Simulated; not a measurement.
Values are calculated unless marked as measured or tabulated.
Pt+, 77 electrons, occupied as [Kr] 4d10 4f14 5p6 5d9 5f2 (not the ground configuration). Level of theory: non-relativistic Kohn-Sham, PBEsol, spin-unpolarised, spherical densities, point nucleus; relativity is left out, which matters for an element this heavy (a radial shooting solver on a logarithmic mesh with Libxc functionals).

Radial electron density D(r) = 4 pi r^2 rho(r):

r (bohr),D(r) (e/bohr)
0.00124,5.412
0.001467,7.310
0.001735,9.810
0.002036,12.89
0.002409,17.02
0.002827,21.96
0.003344,28.36
0.003956,36.09
0.004642,44.67
0.005491,54.82
0.006444,65.18
0.007623,76.13
0.009018,86.19
0.01058,93.89
0.01252,98.95
0.01469,100.3
0.01738,98.43
0.02056,94.68
0.02412,92.01
0.02854,93.35
0.03349,100.6
0.03961,114.0
0.04686,129.0
0.05499,138.6
0.06505,138.6
0.07634,129.6
0.0903,118.4
0.1068,115.2
0.1254,122.0
0.1483,129.9
0.1754,124.6
0.2059,104.4
0.2435,81.52
0.2858,73.90
0.338,80.90
0.3999,86.25
0.4693,76.87
0.5551,55.05
0.6514,34.99
0.7706,23.02
0.9116,18.97
1.07,17.19
1.265,14.07
1.485,9.956
1.757,5.841
2.078,2.903
2.439,1.305
2.885,0.5430
3.385,0.3048
4.005,0.2807
4.737,0.3200
5.559,0.3424
6.576,0.3159
7.717,0.2397
9.129,0.1357
10.8,0.05558
12.67,0.01759
14.99,0.003640
17.59,0.0005342

D(r) has 5 maxima, at r = 0.0145, 0.0596, 0.153, 0.394, 5.60 bohr, and minima at 0.0253, 0.103, 0.283, 3.79 bohr, inside which lie 1.94, 11.43, 30.51, 75.28 electrons.

Cost: the run behind this needed 0.09 s of wall time on one thread (processor not recorded).
